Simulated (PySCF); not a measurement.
**Frontier orbitals and the lowest excitations**

Species: C₂H₉FOSi₂.
Structure used (GFN2-xTB), in Å, numbered top down from 1:
```
atom  x, y, z in Å
C1    -2.6025    0.2629   -0.4753
Si2   -1.4284   -1.0936    0.1350
O3     0.0948   -0.5070    0.1534
Si4    1.2906    0.4900    0.5831
C5     2.6356    0.2348   -0.7549
F6     3.7312    1.0390   -0.4990
H7    -2.3247    0.6106   -1.4672
H8    -3.6264   -0.0944   -0.5276
H9    -2.5883    1.1245    0.1878
H10   -1.3393   -2.2246   -0.7869
H11   -1.7496   -1.4992    1.5045
H12    0.8170    1.8733    0.5609
H13    1.7816    0.0825    1.8969
H14    3.0124   -0.7915   -0.7854
H15    2.2916    0.5007   -1.7586
```

Method: TDDFT wB97X-D/def2-SVPD, vertical, gas phase, core orbitals frozen in the response in PySCF 2.14.0, density-fitted response routines.

Kohn–Sham orbitals with the atoms that hold most of them (Löwdin shares over 4%, at most four atoms; ? is withheld):

| orbital | ε (eV) | atoms |
| --- | --- | --- |
| LUMO+2 | 2.35 | Si4 20%, C5 15%, Si2 10%, O3 8% |
| LUMO+1 | 2.15 | Si2 25%, C1 16%, Si4 11%, H8 7% |
| LUMO | 1.68 | ? |
| HOMO | ? | C5 23%, O3 19%, F6 17%, Si4 15% |
| HOMO-1 | -10.42 | ? |
| HOMO-2 | -11.16 | Si2 23%, H10 19%, O3 14%, H11 10% |
| HOMO-3 | -11.46 | Si4 16%, F6 14%, C5 12%, H13 10% |

Problem. Which atoms hold the LUMO, and with what shares?

Solution. Si4 (bonded to C, O and 2 H) 24%; Si2 (bonded to C, O and 2 H) 18%; O3 (bonded to 2 Si) 8%; H12 (bonded to Si) 8%. By element: silicon 42%, oxygen 8%, hydrogen 8% or more.

Problem. Which atoms hold the HOMO-1, and with what shares?

Solution. O3 (bonded to 2 Si) 30%; C1 (bonded to Si and 3 H) 20%; Si2 (bonded to C, O and 2 H) 13%; Si4 (bonded to C, O and 2 H) 10%. By element: oxygen 30%, silicon 24%, carbon 20% or more.

Problem. What is the HOMO energy, and the HOMO–LUMO gap?

Solution. ε(HOMO) = -10.15 eV; the gap is 11.83 eV (0.4347 hartree).

Problem. How does S1 compare with the orbital gap of 11.83 eV?

Solution. S1 is at 7.16 eV (f = 0.013), 4.67 eV below the gap, made of HOMO→LUMO (83%). Without the coupling terms of the response equations the lowest excitation would equal the gap.

Problem. One configuration dominates each of S1 and S2. Which, and how do the shares of the two leading atoms of either orbital change from the occupied to the empty one?

Solution. 
- S1 (7.16 eV, f 0.013), HOMO→LUMO (83%): C5 23% → at most 8%, O3 19% → 8%, Si4 15% → 24%, Si2 at most 16% → 18%
- S2 (7.53 eV, f 0.0017), HOMO-1→LUMO (86%): O3 30% → 8%, C1 20% → at most 8%, Si4 10% → 24%, Si2 13% → 18%

Löwdin shares depend on the basis, the more so with diffuse functions.

One conformer stands for the species.

The TDDFT wB97X-D/def2-SVPD run behind this (15 atoms in its input) took 64 s on one thread (processor not recorded).
